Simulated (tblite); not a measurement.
Compound: C₃H₂BrPS.
Atom-mapped SMILES: `[Br:1][c:2]1[cH:3][s:4][cH:5][p:6]1` (hydrogens: H7 on C3; H8 on C5)

Computed with GFN2-xTB (tblite), gas phase: L-BFGS steps from a force-field or distance-geometry start until the largest atomic force falls under 0.01 eV/Å.

Step 3: E = -468.9357 eV
```
atom  x, y, z in Å  |  force x, y, z in eV/Å
Br1    -2.6875   -1.3565   -0.1972    1.093   0.595   0.075
C2     -0.9084   -0.4782   -0.0755    0.471  -0.502   0.017
C3     -0.7485    0.8613    0.0269    0.571  -0.668  -0.060
S4      0.9221    1.4310    0.1233   -0.798  -0.188  -0.013
C5      1.6942   -0.1277    0.0594   -0.484  -0.305  -0.074
P6      0.5971   -1.4431   -0.0779    0.387  -0.668  -0.021
H7     -1.6652    1.4008    0.0256    0.221   1.180   0.093
H8      2.8051   -0.2780    0.0908   -1.461   0.556  -0.016
```

Step 4: E = -469.1003 eV
```
atom  x, y, z in Å  |  force x, y, z in eV/Å
Br1    -2.6636   -1.3422   -0.1956    0.929   0.452   0.060
C2     -0.8877   -0.4899   -0.0746    0.162  -0.465  -0.001
C3     -0.7480    0.8519    0.0253    0.319  -0.485  -0.046
S4      0.9047    1.4206    0.1228   -0.541   0.047   0.006
C5      1.6733   -0.1278    0.0576   -0.354  -0.367  -0.065
P6      0.6099   -1.4651   -0.0786    0.163  -0.460  -0.017
H7     -1.6534    1.4287    0.0281    0.444   0.755   0.070
H8      2.7738   -0.2667    0.0904   -1.124   0.522  -0.007
```

Step 5: E = -469.3074 eV
```
atom  x, y, z in Å  |  force x, y, z in eV/Å
Br1    -2.5874   -1.3002   -0.1903    0.144  -0.102  -0.003
C2     -0.8377   -0.5270   -0.0727   -0.442  -0.133  -0.026
C3     -0.7510    0.8227    0.0202   -0.047  -0.076   0.002
S4      0.8562    1.4007    0.1220    0.254   0.355   0.038
C5      1.6132   -0.1359    0.0521   -0.288  -0.223  -0.032
P6      0.6404   -1.5267   -0.0809   -0.353   0.074  -0.006
H7     -1.6053    1.5036    0.0354    0.608  -0.261  -0.002
H8      2.6806   -0.2276    0.0896    0.124   0.367   0.027
```

Question: Estimate the geometry and energy of step 6. (The exact step hangs on the optimiser's Hessian estimate; all steps are aligned on step 5, rigid shifts and turns removed.)

Answer: E = -469.3216 eV, largest force 0.462 eV/Å
```
atom  x, y, z in Å  |  force x, y, z in eV/Å
Br1    -2.5849   -1.3013   -0.1903    0.048  -0.131  -0.008
C2     -0.8437   -0.5287   -0.0730   -0.296  -0.033  -0.013
C3     -0.7507    0.8206    0.0202    0.130  -0.095   0.006
S4      0.8592    1.4055    0.1225    0.130   0.140   0.019
C5      1.6093   -0.1393    0.0517   -0.106  -0.051  -0.012
P6      0.6358   -1.5259   -0.0810   -0.329  -0.014  -0.011
H7     -1.5974    1.5009    0.0354    0.440  -0.140   0.001
H8      2.6815   -0.2223    0.0900   -0.016   0.325   0.019
```

The energy changes by -0.0142 eV. The first-order estimate −F·Δx gives -0.0172 eV and the mean of the old and new forces, exact on a quadratic surface, -0.0141 eV. The step makes an angle of 8° with the force vector and moves no atom by more than 0.008 Å.

The cost below is that of the whole relaxation. The run took 0.13 s of wall time on one thread, Intel Xeon Platinum 8488C (x86_64), shared host with 192 logical CPUs at a one-minute load of 9.7.
